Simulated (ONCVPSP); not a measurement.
How hard is this potassium ONCV potential?

```json
{
  "Element": "K",
  "Generator": "ONCVPSP 4.0.1",
  "Type": "optimised norm-conserving Vanderbilt (ONCV)",
  "Functional": "PBEsol",
  "Relativity": "scalar-relativistic",
  "Frozen core": "[Ne]",
  "Valence charge": "9",
  "Reference configuration": "3s2 3p6 4s1",
  "Partial waves": "3s+4s: rc 1.95 bohr, ncon 5, nbas 8, qcut 8.1 1/bohr, 2 projectors; 3p: rc 1.75 bohr, ncon 3, nbas 7, qcut 8.2 1/bohr, 2 projectors, debl 1.3 Ha; d scattering state at 0.02 Ha: rc 2.00 bohr, ncon 5, nbas 8, qcut 4.9 1/bohr, 2 projectors, debl 2.9 Ha",
  "Local potential": "polynomial inside 1.30 bohr (lpopt 4, dvloc0 2 Ha)",
  "Core correction": "Teter function, fcfact 1.75, rcfact 1.55"
}
```

Problem. For each optimised wave give the share of its norm inside rc, the residual kinetic energy above qcut (Ha) and the cutoffs (Ha) for errors of 10, 1, 0.1 and 0.01 mHa per electron.

Solution.

```tsv
wave	norm inside rc	residual KE	10 mHa	1 mHa	0.1 mHa	0.01 mHa
3s	0.910	6.9e-08	14.1	19.5	23.7	27.0
4s	0.026	8.8e-09	3.0	13.8	19.6	24.0
3p	0.747	2.6e-08	8.8	11.8	14.3	20.0
p projector 2	0.144	2.1e-08	8.4	11.6	14.2	22.7
d projector 1	0.085	2.6e-03	8.9	18.6	48.8	57.0
d projector 2	0.250	2.3e-01	33.3	64.8	74.0	80.8
```

The occupied waves need 19 Ha and 24 Ha for 1 and 0.1 mHa. The cutoffs count occupied waves only; projector 2 of the d channel, the hardest unoccupied one, needs 65 Ha at the loose tolerance.

Time and hardware: the ONCVPSP run behind this took 4.1 s of wall time on one thread (processor not recorded).
